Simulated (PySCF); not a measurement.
Isomers of C2H7F3OSi2, one conformer each; single-point electronic energies without zero-point terms and without any empirical dispersion term.

Computed with PySCF at PBE0/pcSseg-1, non-relativistic, each on one gas-phase PBE0-D3(BJ)/def2-SVP geometry that isn't relaxed in the solvent. The solvent is an IEF-PCM continuum (cavity from Bondi-type radii × 1.2). Specific hydrogen bonds and non-electrostatic terms are outside this model.

```csv
isomer,"relative energy, gas (kcal/mol)",dipole (D)
`C[Si@@H](O[SiH3])C(F)(F)F`,0.0,2.04
`FC(F)(F)C[SiH2]O[SiH3]`,0.2,2.27
`FC(F)([C@@H]([SiH2]O)[SiH3])F`,22.7,2.80
`FC(F)(F)[Si@@H](OC)[SiH3]`,43.2,1.97
```

How do the relative energies look in benzene (ε = 2.271)?

```
                         isomer  relative energy, solvent (kcal/mol)  E(solvent) − E(gas) (kcal/mol)  dipole in solvent (D)
    `C[Si@@H](O[SiH3])C(F)(F)F`                                  0.0                            -1.2                   2.21
       `FC(F)(F)C[SiH2]O[SiH3]`                                  0.1                            -1.3                   2.43
`FC(F)([C@@H]([SiH2]O)[SiH3])F`                                 21.5                            -2.3                   3.03
    `FC(F)(F)[Si@@H](OC)[SiH3]`                                 43.1                            -1.3                   2.14
```

The order is unchanged. Conformers: `[CH3:1][Si@@H:2]([O:3][SiH3:4])[C:5]([F:6])([F:7])[F:8]` with C1–Si2–O3–Si4 164°; `[F:1][C:2]([F:3])([F:4])[CH2:5][SiH2:6][O:7][SiH3:8]` with C2–C5–Si6–O7 -178°, C5–Si6–O7–Si8 -178°; `[OH:1][SiH2:2][C@@H:3]([SiH3:4])[C:5]([F:6])([F:7])[F:8]` with H–O1–Si2–C3 -168°, O1–Si2–C3–Si4 30°; `[CH3:1][O:2][Si@@H:3]([SiH3:4])[C:5]([F:6])([F:7])[F:8]` with C1–O2–Si3–Si4 177°. `FC(F)([C@@H]([SiH2]O)[SiH3])F` gains most from the continuum, and it has the largest gas-phase dipole. The gains span 1.1 kcal/mol, the gas-phase energies 43.2 kcal/mol.

Timing: 8 timed runs behind this (PBE0/pcSseg-1 NMR shielding; inputs of 15 atoms) needed 19 to 33 s of wall time each (median 28 s), on one thread of Arm Neoverse V2. The hosts were shared with other jobs.
